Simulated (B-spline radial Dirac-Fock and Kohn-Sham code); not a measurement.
## Relativistic shifts of the levels of Fm³³⁺

System: Fm³³⁺, 1s2 2s2 2p6 3s2 3p6 3d10 4s2 4p6 4d10 4f14 5s2 5p5.

Both columns are ΔSCF binding energies of the configuration average from an atomic code on a B-spline grid: non-relativistic Hartree-Fock with a point nucleus, and Dirac-Fock with a finite nucleus and the Coulomb interaction alone, averaged over the two j levels with weights 2j+1.

```csv
shell,Hartree-Fock (eV),Dirac-Fock (eV),shift (eV),shift (%)
1s,121145.9,143966.4,+22820.45,+18.84
2s,22366.0,28780.4,+6414.34,+28.68
2p,21704.8,23943.1,+2238.28,+10.31
3s,6592.6,8277.8,+1685.22,+25.56
3p,6264.8,6922.7,+657.83,+10.50
3d,5661.8,5639.7,-22.16,-0.39
4s,2471.7,2961.0,+489.34,+19.80
4d,2021.3,2017.7,-3.62,-0.18
4f,1616.9,1569.4,-47.57,-2.94
5s,1201.4,1361.5,+160.06,+13.32
5p,1126.9,1188.6,+61.77,+5.48
```

Relativity binds 1s, 2s, 2p, 3s, 3p, 4s, 5s, 5p more strongly, among those listed most of all 2s in relative terms, and 3d, 4d, 4f more weakly, because the contracted s and p shells screen the nucleus better.

Values without a named source are computed, but for edge energies of neutral atoms, which are taken from tables.
